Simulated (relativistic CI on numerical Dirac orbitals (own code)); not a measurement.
## Th86+: sensitivity of the levels to the model

Base calculation: Dirac-Coulomb-Breit CI, orbitals from a KLI potential per configuration, model QED (radiative potential, 1s self-energy scaled to tabulated hydrogen-like ionisation energies), unscaled Slater integrals.

CI space (outside the closed core 1s2): 2s², 2s2p, 2p², 2p3s, 2p3p, 2s3s, 2s3p, 2s3d, 2s4s, 2s4p, 2s4d, 2s4f, 2s5s, 2s5p, 3s², 2s5d, 2s5f, 2s5g, 3s3p, 3p². Levels of other configurations are missing.

The lowest level and the first level of each name with at least 55 % of one term (blank where a level has no safe partner in the second run):

| Level | Base (eV) | Shift (eV) |
| --- | --- | --- |
| 2s² ¹S0 | 0.0 | 0.0 |
| 2s2p ³P°0 | 250.9 | -36.8 |
| 2s2p ³P°1 | 290.8 | -26.1 |
| 2p² ³P0 | 687.9 | -76.7 |
| 2s2p ³P°2 | 3957.0 | +15.1 |
| 2s2p ¹P°1 | 4075.7 | +8.3 |
| 2p² ³P1 | 4334.5 | -29.7 |
| 2p² ¹D2 | 4351.3 | -14.1 |
| 2p² ³P2 | 8061.1 | +19.7 |
| 2p² ¹S0 | 8150.5 | +1.6 |
| 2s3s ³S1 | 17559.1 | +29.9 |
| 2s3s ¹S0 | 17608.3 | +26.3 |
| 2s3p ³P°1 | 17670.3 | +21.2 |
| 2s3p ³P°0 | 17672.4 | +15.7 |
| 2p3s ³P°0 | 17862.1 | -7.1 |
| 2p3s ³P°1 | 17865.2 | -3.8 |
| 2p3p ³D1 | 17927.4 | -11.7 |
| 2p3p ³P0 | 18006.4 | -19.0 |
| 2s3p ³P°2 | 18770.9 | +30.7 |
| 2s3p ¹P°1 | 18780.2 | +30.6 |
| 2s3d ³D1 | 18811.4 | +33.5 |
| 2s3d ³D2 | 18816.7 | +38.8 |

At this charge energies of transitions that change n are usually good to better than 1 %, and those within a shell (Δn = 0) to a few per cent.

One thing was changed in a second run, which moved the levels as shown. Which?
A. one mean potential for all configurations
B. configuration mixing switched off
C. QED terms removed
D. Breit term removed

D. Breit term removed. The Breit term mainly narrows fine-structure intervals, so removing it widens them.

LS names give the leading component of a level, which can be under half, so a name can repeat, a term be missing and a line seem to break the LS rules.

Cost: of two timed runs behind this, the shorter needed 0.32 s of wall time and the longer 1.1 s, on one thread (processor not recorded).
